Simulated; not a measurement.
Reaction (formal exchange of groups at the Si–Si bond): `CO[SiH](F)[SiH3]` + `C#CC#C` → `C#C[SiH](F)OC` + `C#C[SiH3]`

Calculated with an electronic-structure code (gas phase, PBE0-D4/def2-TZVP geometries, no zero-point term in ΔE). CCSD(T)/CBS is the MP2 limit (def2-TZVPP, def2-QZVPP) plus CCSD(T) − MP2 in def2-TZVPP, frozen cores. This one scheme is used for every species. Functionals use def2-TZVPP. One conformer a species, not always the lowest.

```tsv
level	ΔE (kJ/mol)
r2SCAN0-D4	-74.4
B2PLYP	-80.4
LC-ωPBE	-75.7
CCSD/def2-SVP	-79.4
CCSD/def2-TZVPP	-94.1
MP2/def2-QZVPP	-93.2
HF/CBS(def2)	-107.7
CCSD/CBS(def2)	-94.0
```

What does CCSD(T)/CBS give? (An estimate is asked.)

Computed: -90.3 kJ/mol. The listed levels differ from it by 15.9, 9.9, 14.6, 10.9, -3.8, -2.9, -17.4, -3.7 kJ/mol.

Largest T1 diagnostic among the species: 0.014.

From BLYP to BHLYP (50 % exact exchange), in def2-TZVPP and without D4, ΔE moves by −25.6 kJ/mol. In def2-TZVPP, CCSD(T) changes the Hartree–Fock value by +16.4 kJ/mol (the triples alone add +3.7 kJ/mol) and MP2 changes it by +13.8 kJ/mol.

CCSD(T)/CBS has its own doubt, a few kJ/mol and more with outer-core shells, so smaller differences from it don't rank the levels.

Wall-clock times of runs on species here (6 to 12 atoms): PBE0-D4/def2-TZVPP single point (4 runs), 0.85 to 3.5 s each; CCSD(T)/def2-TZVPP single point (4 runs), 6.5 s to 4.5 min each. They ran on 2 to 4 threads of Arm Neoverse V1 (where recorded). Some hosts were shared, so the times are rough. The program was a development build.
